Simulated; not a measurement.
Isolated molecules relaxed with PBE0-D4/def2-TZVP; ΔE leaves out vibrations. CBS: MP2 limit from def2 TZ/QZ plus the TZ coupled-cluster correction, frozen cores. Functionals use def2-TZVPP. Elements past krypton have def2 core potentials. For Ga, Sn outer-core shells are correlated without core-valence functions, which leaves a few kJ/mol of doubt a bond. Scalar relativity is left out up to krypton. One conformer a species, not always the lowest.

Reaction (redistribution): `P[SiH2]CCl` + `[GaH2][SnH3]` → `ClC[SiH2][SnH3]` + `[PH2][GaH2]`

```
          species  BLYP energy (Eh)
     `P[SiH2]CCl`       -1132.77050
   `[GaH2][SnH3]`       -2142.12659
`ClC[SiH2][SnH3]`       -1006.22944
    `[PH2][GaH2]`       -2268.66762
```

**Question.** Work out ΔE.

**Answer.** ΔE = (-1006.22944) + (-2268.66762) − (-1132.77050) − (-2142.12659) = 0.00003 Eh = 0.00 eV. CCSD(T)/CBS gives -0.03 eV.

Largest T1 diagnostic among the species: 0.014.

In def2-TZVPP, CCSD(T) changes the Hartree–Fock value by −0.05 eV (the triples alone add −0.01 eV) and MP2 changes it by −0.05 eV. At CCSD(T), def2-SVP lies −0.04 eV from the extrapolated value and def2-TZVPP −0.01 eV. Leaving LDA and LC-ωPBE aside and taking each functional with its dispersion term where it has one, the values, not all of them listed here, spread over 0.03 eV, from B97M-V to ωB97M-V.

Wall-clock times of runs on species here (6 to 11 atoms): PBE0-D4/def2-TZVPP single point (4 runs), 2.3 to 5 s each; CCSD(T)/def2-SVP single point (4 runs), 2.2 to 10 s each; PBE0-D4/def2-TZVP relaxation (4 runs), 14 to 44 s each; PBE0-D4/def2-TZVP vibrational analysis (4 runs), 66 s to 4.1 min each. They ran on 2 to 4 threads of various Arm Neoverse processors (where recorded). Some hosts were shared, and the program was a development build.
